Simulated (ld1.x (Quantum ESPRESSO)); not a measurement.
## Pseudopotential generation for iron: PAW, LDA (PZ), fully relativistic.

ld1.x (Quantum ESPRESSO) 7.5 was run on this input:

```
&input
   title='Fe', zed=26., rel=2, dft='PZ', iswitch=3,
   config='[Ar] 3d6 4s1.5 4p0', rel_dist='average',
   nld=5, rlderiv=1.55, eminld=-9.0, emaxld=5.0, deld=0.04
 /
 &inputp
   pseudotype=3, lpaw=.true., tm=.true., lloc=-1, rcloc=0.65,
   nlcc=.true., new_core_ps=.true., rcore=0.65,
   which_augfun='BESSEL', rmatch_augfun=0.65,
   file_pseudopw='Fe.UPF', file_wfcaegen='ae.wfc', file_wfcncgen='nc.wfc', file_beta='beta', file_chi='chi', file_wfcusgen='us.wfc'
 /
6
3S  1  0   2.00   0.00  1.10  1.40  0.0
4S  2  0   1.50   0.00  1.10  1.40  0.0
3P  2  1   6.00   0.00  1.20  1.40  0.0
4P  3  1   0.00   0.00  1.20  1.40  0.0
3D  3  2   6.00   0.00  0.70  0.85  0.0
3D  3  2   0.00   1.00  0.70  0.85  0.0
 &test
   configts(1)='3s2 3p6 3d6 4s1.5 4p0'
 /
```

Command:

```bash
ld1.x < Fe.in > Fe.out
```

The program printed (shortened: banner, matrices, multipoles, cross overlaps and the repeated all-electron block are left out):

```
Program LD1 v.7.5
     --------------------------- All-electron run ----------------------------

     Fe
     dirac relativistic calculation

     atomic number is 26.00
     dft =PZ   lsd =0 sic =0 latt =0  beta=0.20 tr2=1.0E-14
     Exchange-correlation= PZ
                           (   1   1   0   0   0   0   0)
     mesh =1191 r(mesh) = 101.18024 a.u. xmin = -7.00 dx = 0.01250
     1 Ry =  13.60569312 eV, c = 137.03599908

     n l j   nl                  e(Ry)          e(Ha)          e(eV)
     Spin orbit split results
     1 0 0.5 1S 1( 2.00)      -513.4548      -256.7274     -6985.9088
     2 0 0.5 2S 1( 2.00)       -60.3952       -30.1976      -821.7183
     2 1 0.5 2P 1( 2.00)       -52.1964       -26.0982      -710.1687
     2 1 1.5 2P 1( 4.00)       -51.2813       -25.6407      -697.7180
     3 0 0.5 3S 1( 2.00)        -7.1735        -3.5867       -97.5998
     3 1 0.5 3P 1( 2.00)        -4.7824        -2.3912       -65.0677
     3 1 1.5 3P 1( 4.00)        -4.6683        -2.3341       -63.5154
     3 2 1.5 3D 1( 2.40)        -0.8761        -0.4381       -11.9203
     3 2 2.5 3D 1( 3.60)        -0.8648        -0.4324       -11.7662
     4 0 0.5 4S 1( 1.50)        -0.6572        -0.3286        -8.9413
     4 1 0.5 4P 1( 0.00)        -0.3224        -0.1612        -4.3862
     4 1 1.5 4P 1( 0.00)        -0.3174        -0.1587        -4.3180
     Averaged results
     1 0     1S 1( 2.00)      -513.4548      -256.7274     -6985.9088
     2 0     2S 1( 2.00)       -60.3952       -30.1976      -821.7183
     2 1     2P 1( 6.00)       -51.5864       -25.7932      -701.8682
     3 0     3S 1( 2.00)        -7.1735        -3.5867       -97.5998
     3 1     3P 1( 6.00)        -4.7063        -2.3532       -64.0328
     3 2     3D 1( 6.00)        -0.8693        -0.4347       -11.8278
     4 0     4S 1( 1.50)        -0.6572        -0.3286        -8.9413
     4 1     4P 1( 0.00)        -0.3190        -0.1595        -4.3407

     final scf error:  2.3E-15 reached in  27 iterations

     Etot =   -2540.157868 Ry,   -1270.078934 Ha,  -34560.608440 eV

     Ekin =    2574.295251 Ry,    1287.147626 Ha,   35025.071193 eV
     Encl =   -6076.696118 Ry,   -3038.348059 Ha,  -82677.662582 eV
     Eh   =    1068.591214 Ry,     534.295607 Ha,   14538.924138 eV
     Exc  =    -106.348216 Ry,     -53.174108 Ha,   -1446.941189 eV

     normalization and overlap integrals

     s(1S/1S) =  1.000000  <r> =   0.0586  <r2> =    0.0046  r(max) =   0.0385
     s(2S/2S) =  1.000000  <r> =   0.2674  <r2> =    0.0845  r(max) =   0.2241
     s(2P/2P) =  1.000000  <r> =   0.2337  <r2> =    0.0673  r(max) =   0.1790
     s(2P/2P) =  1.000000  <r> =   0.2368  <r2> =    0.0689  r(max) =   0.1812
     s(3S/3S) =  1.000000  <r> =   0.8123  <r2> =    0.7629  r(max) =   0.6990
     s(3P/3P) =  1.000000  <r> =   0.8525  <r2> =    0.8589  r(max) =   0.7078
     s(3P/3P) =  1.000000  <r> =   0.8621  <r2> =    0.8784  r(max) =   0.7167
     s(3D/3D) =  1.000000  <r> =   1.1232  <r2> =    1.6889  r(max) =   0.7078
     s(3D/3D) =  1.000000  <r> =   1.1297  <r2> =    1.7097  r(max) =   0.7078
     s(4S/4S) =  1.000000  <r> =   2.8106  <r2> =    9.0991  r(max) =   2.3208
     s(4P/4P) =  1.000000  <r> =   3.6892  <r2> =   15.8842  r(max) =   2.9799
     s(4P/4P) =  1.000000  <r> =   3.7258  <r2> =   16.1938  r(max) =   3.0174

     ------------------------ End of All-electron run ------------------------

     --------------------- Generating PAW atomic setup --------------------

      Generating local potential from pseudized AE potential:
      Matching radius rcloc =   0.6500

      Local pseudo, rcloc= 0.648 Estimated cut-off energy=    57.63 Ry

      Computing core charge for nlcc:

       r > 0.66 : true rho core
      Core charge pseudized with two Bessel functions
      Integrated core pseudo-charge :   1.56

     Fully relativistic calculation: |psi|^2

     Wfc 3S LC norm =  0.99965077 SC norm =  0.00034828 missing  0.00000095
     Speed at rcutus      0.842 a.u.,  v/c =  0.006144,  (v/c)^2 = -0.00003775

     Wfc 4S LC norm =  0.99996462 SC norm =  0.00003148 missing  0.00000390
     Speed at rcutus      0.630 a.u.,  v/c =  0.004601,  (v/c)^2 =  0.00002117

     Wfc 3P LC norm =  0.99969035 SC norm =  0.00030913 missing  0.00000052
     Speed at rcutus      0.566 a.u.,  v/c =  0.004132,  (v/c)^2 = -0.00001707

     Wfc 3P LC norm =  0.99969586 SC norm =  0.00030184 missing  0.00000231
     Speed at rcutus      0.550 a.u.,  v/c =  0.004016,  (v/c)^2 = -0.00001613

     Wfc 4P LC norm =  0.99997962 SC norm =  0.00001763 missing  0.00000275
     Speed at rcutus      0.344 a.u.,  v/c =  0.002507,  (v/c)^2 =  0.00000629

     Wfc 4P LC norm =  0.99997997 SC norm =  0.00001452 missing  0.00000551
     Speed at rcutus      0.326 a.u.,  v/c =  0.002381,  (v/c)^2 =  0.00000567

     Wfc 3D LC norm =  0.99980936 SC norm =  0.00019057 missing  0.00000007
     Speed at rcutus      2.818 a.u.,  v/c =  0.020563,  (v/c)^2 =  0.00042283

     Wfc 3D LC norm =  0.99981088 SC norm =  0.00018014 missing  0.00000898
     Speed at rcutus      2.815 a.u.,  v/c =  0.020540,  (v/c)^2 =  0.00042188
      Wfc-us  3S rcutus= 1.408  Estimated cut-off energy=    27.59 Ry
      Wfc-us  4S rcutus= 1.408  Estimated cut-off energy=    56.77 Ry
      Wfc-us  3P rcutus= 1.408  Estimated cut-off energy=    42.50 Ry
      Wfc-us  3P rcutus= 1.408  Estimated cut-off energy=    42.43 Ry
      Wfc-us  4P rcutus= 1.408  Estimated cut-off energy=    79.62 Ry
      Wfc-us  4P rcutus= 1.408  Estimated cut-off energy=    79.27 Ry
      Wfc-us  3D rcutus= 0.854  Estimated cut-off energy=   153.86 Ry
      Wfc-us  3D rcutus= 0.854  Estimated cut-off energy=   153.82 Ry
      Wfc-us  3D rcutus= 0.854  Estimated cut-off energy=   159.67 Ry
      Wfc-us  3D rcutus= 0.854  Estimated cut-off energy=   159.56 Ry

     Required augmentation: BESSEL   radius:    0.650000
     Suggested rho cutoff for augmentation: 230.26 Ry

     Estimated PAW energy = -323.793766 Ryd

     ------------------- End of pseudopotential generation -------------------

     Computing logarithmic derivative in   1.54600
     Computing logarithmic derivative in   1.54600
     Computing the partial wave expansion
     R is outside the sphere for l=    0 j= 0.50
     R is outside the sphere for l=    0 j= 0.50
     R is outside the sphere for l=    1 j= 0.50
     R is outside the sphere for l=    1 j= 0.50
     R is outside the sphere for l=    1 j= 1.50
     R is outside the sphere for l=    1 j= 1.50
     R is outside the sphere for l=    2 j= 1.50
     R is outside the sphere for l=    2 j= 1.50
     R is outside the sphere for l=    2 j= 2.50
     R is outside the sphere for l=    2 j= 2.50

     ---------------------- Testing the pseudopotential ----------------------

     Fe
     dirac relativistic calculation

     atomic number is 26.00   valence charge is 16.00
     dft = SLA  PZ   NOGX NOGC   lsd =0 sic =0 latt =0  beta=0.20 tr2=1.0E-14
     mesh =1191 r(mesh) = 101.18024 xmin = -7.00 dx = 0.01250

     n l  j  nl             e AE (Ry)       e PS (Ry)    De AE-PS (Ry)
     1 0 0.5 3S   1( 2.00)       -7.17345       -7.17346        0.00001
     2 1 0.5 3P   1( 2.00)       -4.78239       -4.78241        0.00001
     2 1 1.5 3P   1( 4.00)       -4.66830       -4.66831        0.00002
     3 2 1.5 3D   1( 2.40)       -0.87612       -0.87601       -0.00011
     3 2 2.5 3D   1( 3.60)       -0.86480       -0.86486        0.00007
     2 0 0.5 4S   1( 1.50)       -0.65717       -0.65718        0.00000
     3 1 0.5 4P   1( 0.00)       -0.32238       -0.32237       -0.00001
     3 1 1.5 4P   1( 0.00)       -0.31737       -0.31737       -0.00000

     eps = 1.9E-16  iter =  8

     Etot =   -2540.157868 Ry,   -1270.078934 Ha,  -34560.608440 eV
     Etotps =  -323.793637 Ry,    -161.896819 Ha,   -4405.436864 eV

     Ekin =     281.829631 Ry,     140.914816 Ha,    3834.487475 eV
     Encl =    -705.414818 Ry,    -352.707409 Ha,   -9597.657537 eV
     Ehrt =     206.139825 Ry,     103.069912 Ha,    2804.675197 eV
     Ecxc =    -106.348275 Ry,     -53.174138 Ha,   -1446.941999 eV
     (Ecc =      -3.426260 Ry,      -1.713130 Ha,     -46.616647 eV)

     ---------------------- End of pseudopotential test ----------------------
```

Generation and configuration tests took about 1.9 s on one core of a shared server CPU.

Transferability test of the new file with ld1.x, input:

```
&input
   title='Fe', zed=26., rel=2, dft='PZ', iswitch=2,
   config='[Ar] 3d6 4s1.5 4p0', rel_dist='average'
 /
 &test
   file_pseudo='Fe.UPF', nconf=8,
   configts(1)='3s2 3p6 3d6 4s1.5 4p0',
   configts(2)='3s2 3p6 3d6 4s2 4p0',
   configts(3)='3s2 3p6 3d6 4s1 4p0',
   configts(4)='3s2 3p6 3d6 4s0 4p0',
   configts(5)='3s2 3p6 3d7 4s0 4p0',
   configts(6)='3s2 3p6 3d6 4s0 4p2',
   configts(7)='3s1 3p6 3d6 4s2 4p0',
   configts(8)='3s2 3p6 3d6.5 4s1.5 4p0'
 /
```

```bash
ld1.x < Fe.test.in > Fe.test.out
```

Pseudopotential blocks of its output, shortened (energy terms left out):

```
     ---------------------- Testing the pseudopotential ----------------------

     n l  j  nl             e AE (Ry)       e PS (Ry)    De AE-PS (Ry)
     1 0 0.5 3S   1( 2.00)       -7.17345       -7.17346        0.00001
     2 1 0.5 3P   1( 2.00)       -4.78239       -4.78241        0.00001
     2 1 1.5 3P   1( 4.00)       -4.66830       -4.66831        0.00002
     3 2 1.5 3D   1( 2.40)       -0.87612       -0.87601       -0.00011
     3 2 2.5 3D   1( 3.60)       -0.86480       -0.86486        0.00007
     2 0 0.5 4S   1( 1.50)       -0.65717       -0.65718        0.00000
     3 1 0.5 4P   1( 0.00)       -0.32238       -0.32237       -0.00001
     3 1 1.5 4P   1( 0.00)       -0.31737       -0.31737       -0.00000

     eps = 2.0E-16  iter =  8

     Etot =   -2540.157868 Ry,   -1270.078934 Ha,  -34560.608440 eV
     Etotps =  -323.793637 Ry,    -161.896819 Ha,   -4405.436864 eV

     ---------------------- End of pseudopotential test ----------------------

          ---------------------- Testing the pseudopotential ----------------------

     n l  j  nl             e AE (Ry)       e PS (Ry)    De AE-PS (Ry)
     1 0 0.5 3S   1( 2.00)       -6.87141       -6.87143        0.00001
     2 1 0.5 3P   1( 2.00)       -4.48004       -4.47971       -0.00033
     2 1 1.5 3P   1( 4.00)       -4.36585       -4.36555       -0.00030
     3 2 1.5 3D   1( 2.40)       -0.57642       -0.57624       -0.00018
     3 2 2.5 3D   1( 3.60)       -0.56517       -0.56517        0.00000
     2 0 0.5 4S   1( 2.00)       -0.40338       -0.40349        0.00011
     3 1 0.5 4P   1( 0.00)       -0.10787       -0.10790        0.00003
     3 1 1.5 4P   1( 0.00)       -0.10435       -0.10438        0.00003

     eps = 9.9E-15  iter = 11

     Etot =   -2540.422167 Ry,   -1270.211084 Ha,  -34564.204410 eV
     Etotps =  -324.057963 Ry,    -162.028982 Ha,   -4409.033205 eV
     dEtot_ae =      -0.264299 Ry
     dEtot_ps =      -0.264326 Ry,   Delta E=       0.000027 Ry

     ---------------------- End of pseudopotential test ----------------------

          ---------------------- Testing the pseudopotential ----------------------

     n l  j  nl             e AE (Ry)       e PS (Ry)    De AE-PS (Ry)
     1 0 0.5 3S   1( 2.00)       -7.50385       -7.50386        0.00002
     2 1 0.5 3P   1( 2.00)       -5.11303       -5.11345        0.00041
     2 1 1.5 3P   1( 4.00)       -4.99902       -4.99941        0.00038
     3 2 1.5 3D   1( 2.40)       -1.20277       -1.20272       -0.00005
     3 2 2.5 3D   1( 3.60)       -1.19135       -1.19148        0.00013
     2 0 0.5 4S   1( 1.00)       -0.92851       -0.92834       -0.00016
     3 1 0.5 4P   1( 0.00)       -0.55898       -0.55885       -0.00013
     3 1 1.5 4P   1( 0.00)       -0.55254       -0.55243       -0.00011

     eps = 3.9E-15  iter = 12

     Etot =   -2539.762068 Ry,   -1269.881034 Ha,  -34555.223302 eV
     Etotps =  -323.397872 Ry,    -161.698936 Ha,   -4400.052202 eV
     dEtot_ae =       0.395800 Ry
     dEtot_ps =       0.395765 Ry,   Delta E=       0.000035 Ry

     ---------------------- End of pseudopotential test ----------------------

          ---------------------- Testing the pseudopotential ----------------------

     n l  j  nl             e AE (Ry)       e PS (Ry)    De AE-PS (Ry)
     1 0 0.5 3S   1( 2.00)       -8.23386       -8.23446        0.00059
     2 1 0.5 3P   1( 2.00)       -5.84321       -5.84495        0.00174
     2 1 1.5 3P   1( 4.00)       -5.72935       -5.73099        0.00164
     3 2 1.5 3D   1( 2.40)       -1.92028       -1.92079        0.00050
     3 2 2.5 3D   1( 3.60)       -1.90861       -1.90928        0.00068
     2 0 0.5 4S   1( 0.00)       -1.49664       -1.49628       -0.00036
     3 1 0.5 4P   1( 0.00)       -1.05903       -1.05857       -0.00046
     3 1 1.5 4P   1( 0.00)       -1.04948       -1.04905       -0.00042

     eps = 3.8E-15  iter = 11

     Etot =   -2538.549910 Ry,   -1269.274955 Ha,  -34538.731052 eV
     Etotps =  -322.186010 Ry,    -161.093005 Ha,   -4383.563980 eV
     dEtot_ae =       1.607958 Ry
     dEtot_ps =       1.607627 Ry,   Delta E=       0.000331 Ry

     ---------------------- End of pseudopotential test ----------------------

          ---------------------- Testing the pseudopotential ----------------------

     n l  j  nl             e AE (Ry)       e PS (Ry)    De AE-PS (Ry)
     1 0 0.5 3S   1( 2.00)       -7.11011       -7.11105        0.00094
     2 1 0.5 3P   1( 2.00)       -4.72936       -4.73156        0.00220
     2 1 1.5 3P   1( 4.00)       -4.61729       -4.61931        0.00202
     3 2 1.5 3D   1( 2.80)       -0.87381       -0.87419        0.00038
     3 2 2.5 3D   1( 4.20)       -0.86354       -0.86407        0.00053
     2 0 0.5 4S   1( 0.00)       -0.81030       -0.80935       -0.00096
     3 1 0.5 4P   1( 0.00)       -0.47125       -0.47069       -0.00056
     3 1 1.5 4P   1( 0.00)       -0.46587       -0.46534       -0.00053

     eps = 6.5E-15  iter = 13

     Etot =   -2539.918014 Ry,   -1269.959007 Ha,  -34557.345052 eV
     Etotps =  -323.554787 Ry,    -161.777394 Ha,   -4402.187142 eV
     dEtot_ae =       0.239855 Ry
     dEtot_ps =       0.238850 Ry,   Delta E=       0.001004 Ry

     ---------------------- End of pseudopotential test ----------------------

          ---------------------- Testing the pseudopotential ----------------------

     n l  j  nl             e AE (Ry)       e PS (Ry)    De AE-PS (Ry)
     1 0 0.5 3S   1( 2.00)       -7.10826       -7.10859        0.00032
     2 1 0.5 3P   1( 2.00)       -4.71699       -4.71744        0.00045
     2 1 1.5 3P   1( 4.00)       -4.60294       -4.60337        0.00043
     3 2 1.5 3D   1( 2.40)       -0.80459       -0.80474        0.00016
     3 2 2.5 3D   1( 3.60)       -0.79315       -0.79348        0.00033
     2 0 0.5 4S   1( 0.00)       -0.54609       -0.54601       -0.00008
     3 1 0.5 4P   1( 0.67)       -0.21451       -0.21448       -0.00003
     3 1 1.5 4P   1( 1.33)       -0.20976       -0.20974       -0.00002

     eps = 6.5E-15  iter = 13

     Etot =   -2539.789179 Ry,   -1269.894590 Ha,  -34555.592169 eV
     Etotps =  -323.424981 Ry,    -161.712491 Ha,   -4400.421043 eV
     dEtot_ae =       0.368689 Ry
     dEtot_ps =       0.368656 Ry,   Delta E=       0.000033 Ry

     ---------------------- End of pseudopotential test ----------------------

          ---------------------- Testing the pseudopotential ----------------------

     n l  j  nl             e AE (Ry)       e PS (Ry)    De AE-PS (Ry)
     1 0 0.5 3S   1( 1.00)       -8.07774       -8.07149       -0.00625  !
     2 1 0.5 3P   1( 2.00)       -5.67144       -5.66582       -0.00562  !
     2 1 1.5 3P   1( 4.00)       -5.55381       -5.54826       -0.00555  !
     3 2 1.5 3D   1( 2.40)       -1.68638       -1.68074       -0.00564  !
     3 2 2.5 3D   1( 3.60)       -1.67340       -1.66798       -0.00542  !
     2 0 0.5 4S   1( 2.00)       -1.06035       -1.06017       -0.00018
     3 1 0.5 4P   1( 0.00)       -0.64822       -0.64832        0.00010
     3 1 1.5 4P   1( 0.00)       -0.64020       -0.64022        0.00002

     eps = 6.4E-15  iter = 18

     Etot =   -2532.970022 Ry,   -1266.485011 Ha,  -34462.812804 eV
     Etotps =  -316.608385 Ry,    -158.304193 Ha,   -4307.676530 eV
     dEtot_ae =       7.187847 Ry
     dEtot_ps =       7.185252 Ry,   Delta E=       0.002595 Ry

     ---------------------- End of pseudopotential test ----------------------

          ---------------------- Testing the pseudopotential ----------------------

     n l  j  nl             e AE (Ry)       e PS (Ry)    De AE-PS (Ry)
     1 0 0.5 3S   1( 2.00)       -6.69110       -6.69186        0.00076
     2 1 0.5 3P   1( 2.00)       -4.30446       -4.30536        0.00090
     2 1 1.5 3P   1( 4.00)       -4.19120       -4.19206        0.00086
     3 2 1.5 3D   1( 2.60)       -0.42759       -0.42794        0.00035
     3 2 2.5 3D   1( 3.90)       -0.41695       -0.41747        0.00052
     2 0 0.5 4S   1( 1.50)       -0.36384       -0.36377       -0.00007
     3 1 0.5 4P   1( 0.00)       -0.08898       -0.08898        0.00001
     3 1 1.5 4P   1( 0.00)       -0.08602       -0.08604        0.00001

     eps = 5.5E-15  iter = 14

     Etot =   -2540.477199 Ry,   -1270.238600 Ha,  -34564.953156 eV
     Etotps =  -324.113100 Ry,    -162.056550 Ha,   -4409.783381 eV
     dEtot_ae =      -0.319331 Ry
     dEtot_ps =      -0.319463 Ry,   Delta E=       0.000132 Ry

     ---------------------- End of pseudopotential test ----------------------
```
